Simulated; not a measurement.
The numbers below are computed, except where a source is named.
Q: The californium ion Cf80+, [Ar]. Code: a radial shooting solver on a logarithmic mesh with Libxc functionals. Model: non-relativistic Kohn-Sham, exchange-only LDA, spin-polarised, spherical densities, point nucleus. Every spin shell is full or empty, so the densities are truly spherical. Functionals are evaluated on that one density, not self-consistently. Rank these orbital-free kinetic functionals by their error against the exact value of the orbitals, and give that value: Thomas-Fermi, von Weizsacker, TF + vW, TF + vW/5, LC94, APBEK, Perdew 92, Thakkar, LKT, PG1, DePristo-Kress.

A: Exact: 21756.6 hartree. From best to worst, with 100 (|E| - |E exact|)/|E exact| (equal figures are ties): APBEK -0.79, LC94 -0.85, DePristo-Kress -0.93, Thakkar -1.37, Perdew 92 -1.58, TF + vW/5 +2.54, Thomas-Fermi -6.74, PG1 +16.57, LKT +21.08, TF + vW +39.66, von Weizsacker -53.60.

Run time: the calculation behind this needed 0.15 s (wall time) on one thread (processor not recorded).
